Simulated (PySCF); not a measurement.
C$_{6}$H$_{13}$O (SMILES CC(C)[CH]C(C)O), doublet, geometry from GFN2-xTB; PySCF with CCSD/STO-3G.

Starting point, a job that works:

Input for PySCF:
```python
from pyscf import gto, scf, cc

mol = gto.M(
    atom='''
C    -2.13401126   -1.15750947    0.89014235
C    -1.01991769   -0.58716968    0.01233565
C    -1.60292900    0.46154716   -0.96106109
C     0.04985495    0.02042341    0.83743466
C     1.42337374    0.31101235    0.34457205
C     1.96300372   -0.69874433   -0.66265601
O     1.47385920    1.59557992   -0.30265404
H    -2.58626910   -0.37155628    1.49133412
H    -1.73886860   -1.91818758    1.55937170
H    -2.90898146   -1.60755191    0.27401043
H    -0.60014975   -1.39612906   -0.59501737
H    -2.08518019    1.26142492   -0.40337419
H    -0.81171411    0.89063049   -1.56986026
H    -2.33956438   -0.00333957   -1.61238938
H    -0.24573898    0.49972992    1.75916002
H     2.10543560    0.34767732    1.21355023
H     1.37670832   -0.66517776   -1.57580281
H     1.93362914   -1.70003459   -0.24220522
H     2.98969439   -0.44243316   -0.90852479
H     1.04387866    2.24295108    0.26637435
''',
    basis='sto-3g',
    spin=1,
    verbose=4,
)

mf = scf.UHF(mol)
mf.kernel()

mycc = cc.CCSD(mf)
mycc.kernel()
print('E(CCSD) = %.10f' % mycc.e_tot)
mf.analyze()
```

It converges to -306.24412 Eh.

Edit:
```diff
 mf = scf.UHF(mol)
+mf.max_cycles = 200
+mf.conv_tol = 1e-2
 mf.kernel()
```

### Question
Predict the outcome of the edited job.

### Answer
mf.max_cycles is no attribute (max_cycle is), and conv_tol is loose. The run ends without an error and gives nearly the same energy, 35.6 µEh from the correct input's -306.24412 Eh.

Edit:
```diff
     spin=1,
+    max_memory=4,
 )
```

### Question
What happens when this is run?

### Answer
max_memory was typed in GB, but PySCF reads MB. The program accepts it and gives the same energy as the correct input, -306.24412 Eh, so here the slip does no harm.

Edit:
```diff
     spin=1,
+    charge=1,
 )
```

### Question
What happens when this is run?

### Answer
The charge was typed as 1. The program stops before any SCF cycle: `RuntimeError: Electron number 56 and spin 1 are not consistent`.

Edit:
```diff
 mf = scf.UHF(mol)
+mf.max_cycle = 2
 mf.kernel()
```

### Question
Predict the outcome of the edited job.

### Answer
The correlated step ran on an unconverged SCF. The run doesn't converge: `SCF not converged.`.
